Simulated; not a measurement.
`CS[CH2][ZnH]` + H₂S → `CSCS` + `[ZnH2]` at 500 K and 1 bar (substitution at a C–Zn bond).

Isolated molecules relaxed with PBE0-D4/def2-TZVP; ΔE leaves out vibrations. CBS: MP2 limit from def2 TZ/QZ plus the TZ coupled-cluster correction, frozen cores. This one scheme is used for every species. Scalar relativity is left out up to krypton. One conformer a species, not always the lowest.

```csv
species,CCSD(T)/CBS energy (Eh),H − E (kJ/mol),S (J/(mol·K))
`CS[CH2][ZnH]`,-2255.84623,230.9,406.1
H₂S,-398.97279,57.0,224.0
`CSCS`,-875.26018,240.3,383.3
`[ZnH2]`,-1779.54550,48.1,221.7
```

H − E and S are ideal-gas, rigid-rotor, harmonic terms from PBE0-D4/def2-TZVP, for one conformer and one mirror image of each species. 1 Eh = 2625.50 kJ/mol, R = 8.31446 J/(mol·K).

Q: By hand: ΔE, ΔH, ΔS and ΔG.

A: ΔE = (-875.26018) + (-1779.54550) − (-2255.84623) − (-398.97279) = 0.01334 Eh = 35.0 kJ/mol. Δ(H − E) = 240.3 + 48.1 − 230.9 − 57.0 = 0.5, so ΔH = 35.5 kJ/mol. ΔS = 383.3 + 221.7 − 406.1 − 224.0 = -25.1 J/(mol·K). ΔG = 35.5 − 500 × (-25.1)/1000 = 48.0 kJ/mol.

Q: By hand: the equilibrium constant, and the temperature at which ΔG would vanish if ΔH and ΔS stayed fixed.

A: log₁₀ K = −ΔG/(RT ln 10) = -5.0. ΔH and −TΔS have one sign here, so there is no such temperature.

TΔS isn't small against ΔH here. A doubt of 5 kJ/mol in ΔE shifts log₁₀ K by 0.5 here. Other conformers and mirror images would add mixing entropy, several J/(mol·K) or more a flexible species. These are equilibria of isolated gas molecules and say nothing of rates. Largest T1 diagnostic: 0.016 (customary marks: 0.02 for closed shells, 0.045 for open ones).

Wall times of runs on species here (3 to 10 atoms): PBE0-D4/def2-TZVP relaxation (4 runs), 0.6 to 35 s each; PBE0-D4/def2-TZVP vibrational analysis (4 runs), 2.9 s to 3.7 min each. They ran on 2 to 4 threads of Arm Neoverse V1 or Arm Neoverse V2 (where recorded). Some hosts were shared, and the program was a development build.
